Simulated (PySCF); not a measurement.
The multiplicity was assumed; other spin states weren't computed.

B3LYP has the VWN-RPA correlation part, as in Gaussian. 

## H12MnN4O (charge +2) (charge 2, multiplicity 4)

Level of theory: B3LYP-D3(BJ)/def2-TZVP // r2SCAN-D4/def2-SVP (PySCF).

```yaml
highest_occupied_spin_orbital: -15.77 eV
charge on the central atom (Mulliken): 0.73 e
charge on the central atom (meta-Löwdin): 1.30 e
spin population on the central atom (Mulliken): 2.54
total_energy: -1452.1357 Ha
cost: around 11 core-minutes (rough)
```

```xyz
18

Mn     0.0002    -0.0003     0.0385
O      0.0090    -0.0164     1.6419
N      2.0541     0.0010    -0.1247
H      2.4278    -0.5343     0.6713
H      2.4709    -0.3986    -0.9768
H      2.4858     0.9282    -0.0240
N      0.0003     2.0558    -0.0999
H      0.4419     2.4805    -0.9269
H     -0.9300     2.4889    -0.0424
H      0.4973     2.4197     0.7251
N     -2.0553     0.0013    -0.1020
H     -2.4815     0.4155    -0.9423
H     -2.4858    -0.9277    -0.0124
H     -2.4204     0.5225     0.7073
N     -0.0016    -2.0534    -0.1410
H     -0.4534    -2.4615    -0.9708
H      0.9293    -2.4874    -0.1037
H     -0.4885    -2.4337     0.6826
```
Charge +2, spin multiplicity 4.
